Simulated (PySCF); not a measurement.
Compound: In(OMe2)H3, C2H9InO.
Bonds: In1–O2, O2–C3, O2–C4. Hydrogens: H11, H12, H13 on In1; H5, H6, H7 on C3; H8, H9, H10 on C4.

Method: PBE0-D3(BJ)/def2-SVP geometry optimisation, gas phase, def2 core potentials past Kr (PySCF); density fitting, grid level 1; the optimiser is geomeTRIC in internal coordinates, started from a GFN2-xTB structure with every atom displaced at random (about 0.03 Å).

Step 0: E = -9431.5968 eV
```
atom  x, y, z in Å  |  force x, y, z in eV/Å
In1     0.2624   -0.4237   -1.9956   -1.829   0.808   0.118
O2      0.1902   -0.3666    0.3649    0.844   1.030   0.132
C3     -1.1466   -0.4803    0.9005    2.516   0.187   1.272
C4      1.0398    0.7310    0.9058   -7.948  -0.587   3.884
H5     -1.5782   -1.3260    0.3834   -0.479  -0.322  -0.147
H6     -1.6839    0.4532    0.7594   -0.484   0.321  -0.132
H7     -0.9910   -0.6894    2.0008   -0.648   0.067  -0.768
H8      0.4689    1.6930    0.7408    0.647  -0.603   0.032
H9      1.0940    0.5856    2.0476    0.363   0.106  -1.520
H10     1.8910    0.7368    0.4276    5.205  -0.230  -2.754
H11     1.8593   -0.3374   -2.1794    1.842  -0.010  -0.150
H12    -0.6242    1.1332   -2.0976    0.180  -0.272   0.036
H13    -0.7512   -1.7616   -2.2360   -0.210  -0.496  -0.003
```

Step 1: E = -9432.3023 eV
```
atom  x, y, z in Å  |  force x, y, z in eV/Å
In1     0.2453   -0.3794   -2.0042   -0.045   0.068  -0.132
O2      0.1996   -0.3538    0.3573   -0.220   0.287   0.333
C3     -1.1031   -0.4611    0.9226    0.501  -0.054  -0.188
C4      0.9676    0.7145    0.9060   -0.657  -0.486  -0.153
H5     -1.5894   -1.2976    0.4082   -0.152   0.023   0.011
H6     -1.6689    0.4727    0.7744   -0.088   0.001  -0.067
H7     -1.0413   -0.6792    2.0012    0.067  -0.015   0.025
H8      0.4427    1.6733    0.7637    0.089   0.101  -0.122
H9      1.0871    0.5465    1.9844    0.278  -0.012   0.124
H10     1.9178    0.6991    0.3669    0.225   0.162   0.134
H11     1.9927   -0.3046   -2.1773   -0.261  -0.082   0.039
H12    -0.6688    1.1171   -2.0743    0.083   0.035  -0.019
H13    -0.7506   -1.7996   -2.2065    0.180  -0.027   0.015
```

Step 2: E = -9432.3367 eV
```
atom  x, y, z in Å  |  force x, y, z in eV/Å
In1     0.2314   -0.3736   -2.0218   -0.094   0.066  -0.070
O2      0.1912   -0.3462    0.3542    0.012   0.161   0.061
C3     -1.0984   -0.4614    0.9209    0.123  -0.020  -0.023
C4      0.9564    0.7066    0.9134   -0.105  -0.158  -0.078
H5     -1.6076   -1.2935    0.4179   -0.004   0.019  -0.005
H6     -1.6754    0.4689    0.7777   -0.031  -0.014  -0.007
H7     -1.0188   -0.6804    1.9982   -0.016  -0.003   0.039
H8      0.4503    1.6765    0.7705    0.018   0.043  -0.040
H9      1.1013    0.5366    1.9922    0.066  -0.028   0.038
H10     1.9271    0.7154    0.3979   -0.046   0.013   0.071
H11     1.9649   -0.3158   -2.1757   -0.067  -0.052   0.011
H12    -0.6653    1.1286   -2.1144    0.050   0.019  -0.006
H13    -0.7266   -1.8140   -2.2088    0.095  -0.046   0.008
```

**Question.** Estimate the geometry and energy of step 3. (The exact step hangs on the optimiser's Hessian estimate; all steps are aligned on step 2, rigid shifts and turns removed.)

**Answer.** E = -9432.3451 eV, largest force 0.170 eV/Å
```
atom  x, y, z in Å  |  force x, y, z in eV/Å
In1     0.2189   -0.3655   -2.0393   -0.106   0.040  -0.009
O2      0.1849   -0.3304    0.3509   -0.029   0.032  -0.060
C3     -1.0958   -0.4583    0.9246   -0.060  -0.043   0.014
C4      0.9511    0.7053    0.9197    0.165   0.030   0.026
H5     -1.6044   -1.2898    0.4199    0.012  -0.006   0.002
H6     -1.6888    0.4637    0.7877    0.014   0.002   0.010
H7     -1.0132   -0.6825    2.0020    0.003   0.006  -0.005
H8      0.4620    1.6864    0.7832   -0.006  -0.008   0.015
H9      1.1087    0.5201    1.9965   -0.026   0.012  -0.007
H10     1.9272    0.7160    0.4131   -0.072  -0.009   0.018
H11     1.9461   -0.3273   -2.1785    0.043  -0.023  -0.004
H12    -0.6641    1.1404   -2.1528    0.026   0.001  -0.002
H13    -0.7018   -1.8301   -2.2049    0.035  -0.034   0.002
```

The energy changes by -0.0084 eV. The first-order estimate −F·Δx gives -0.0140 eV and the mean of the old and new forces, exact on a quadratic surface, -0.0083 eV. The step makes an angle of 60° with the force vector and moves no atom by more than 0.040 Å.

The cost below is that of the whole optimisation. Hardware: one thread, AMD EPYC 7R13 (x86_64), no GPU, shared host. Cost: 51 s, 0.47 GiB resident at most.
